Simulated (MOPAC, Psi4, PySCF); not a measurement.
Conformational energy of C₁₁H₈OS, SMILES O=Cc1cccc(-c2cccs2)c1, singlet. Scanned: dihedral O1–C2–C3–C4; all other coordinates were relaxed at GFN2-xTB. Points at φ and −φ are mirror images. Heavy atoms are numbered in the order of the SMILES O=Cc1cccc(-c2cccs2)c1, hydrogens after them in the order of the atoms that carry them; the mirror image has the same energies with the sign of each dihedral reversed.

Methods: PM7, restricted, heats of formation // GFN2-xTB (MOPAC); AM1, restricted, heats of formation // GFN2-xTB (MOPAC); RKS-B3LYP/6-31G* = restricted B3LYP/6-31G*, spherical d, density fitting // GFN2-xTB in PySCF 2.14.0; PBE-D3(BJ)/def2-SVP // GFN2-xTB (Psi4).

Energies relative to the lowest point of each profile, in mEh:

```csv
φ / °,PM7,AM1,RKS-B3LYP/6-31G*
-160,0.7,0.5,1.4
-140,1.7,2.0,5.5
-120,2.7,3.7,11.1
-80,2.6,4.4,15.4
-40,1.1,1.7,5.7
-20,0.2,0.4,1.7
0,0.0,0.0,0.3
40,1.1,1.7,5.7
60,2.1,3.3,11.2
100,3.0,4.6,15.7
120,2.7,3.7,11.1
140,1.7,2.0,5.5
```

Question: Estimate the PBE-D3(BJ)/def2-SVP values at these points.

Answer: -160: 1.6; -140: 5.8; -120: 11.6; -80: 16.3; -40: 6.4; -20: 2.1; 0: 0.5; 40: 6.4; 60: 12.0; 100: 16.4; 120: 11.6; 140: 5.8 (mEh).
